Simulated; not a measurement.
The numbers below are computed, except where a source is named.
Species: Cd I. Configuration: [Ar] 3d10 4s2 4p5 4d10 5s2 4f1 (not the ground configuration).

Code: a radial shooting solver on a logarithmic mesh with Libxc functionals. Model: Dirac Kohn-Sham, PBE, spin-unpolarised, spherical densities, finite nucleus; open shells are shared between the two j in proportion to 2j + 1; Fermi nuclear charge, rms radius 4.6087 fm.

Energy parts (hartree):
| part | energy |
|---|---|
| total | -5593.20991 |
| kinetic | 5864.89336 |
| electron-nucleus | -13547.37862 |
| Hartree | 2243.33680 |
| exchange-correlation | -154.06145 |

Orbitals (lengths in bohr, moments of r in powers of bohr; r(max) is where P^2 peaks; r(90%) holds 90 % of the orbital's charge):
1s1/2: occ. 2; eigenvalue (hartree) -974.7640; r(90%) 0.0546; r(max) 0.01968
2s1/2: occ. 2; eigenvalue (hartree) -145.1507; r(90%) 0.203; r(max) 0.1113
2p1/2: occ. 2; eigenvalue (hartree) -135.1733; r(90%) 0.182; r(max) 0.08596
2p3/2: occ. 4; eigenvalue (hartree) -128.0990; r(90%) 0.189; r(max) 0.09030
3s1/2: occ. 2; eigenvalue (hartree) -27.50304; r(90%) 0.527; r(max) 0.3240
3p1/2: occ. 2; eigenvalue (hartree) -23.50270; r(90%) 0.526; r(max) 0.3104
3p3/2: occ. 4; eigenvalue (hartree) -22.23901; r(90%) 0.542; r(max) 0.3204
3d3/2: occ. 4; eigenvalue (hartree) -15.15824; r(90%) 0.526; r(max) 0.2641
3d5/2: occ. 6; eigenvalue (hartree) -14.90142; r(90%) 0.531; r(max) 0.2670
4s1/2: occ. 2; eigenvalue (hartree) -4.38738; r(90%) 1.27; r(max) 0.7937
4p1/2: occ. 1.66667; eigenvalue (hartree) -3.09600; r(90%) 1.37; r(max) 0.8257
4p3/2: occ. 3.33333; eigenvalue (hartree) -2.87727; r(90%) 1.42; r(max) 0.8501
4d3/2: occ. 4; eigenvalue (hartree) -0.88887; r(90%) 1.89; r(max) 0.9595
4d5/2: occ. 6; eigenvalue (hartree) -0.86068; r(90%) 1.92; r(max) 0.9694
5s1/2: occ. 2; eigenvalue (hartree) -0.47658; r(90%) 3.73; r(max) 2.155
4f5/2: occ. 0.428571; eigenvalue (hartree) -0.01593; r(90%) 23.9; r(max) 16.59
4f7/2: occ. 0.571429; eigenvalue (hartree) -0.01593; r(90%) 23.9; r(max) 16.59

The highest occupied level is 4f7/2 at -0.434 eV. The density falls to 0.001 e/bohr^3 at r = 4.04 bohr.

Time and hardware: the calculation behind this took 0.14 s of wall time on one thread (processor not recorded).
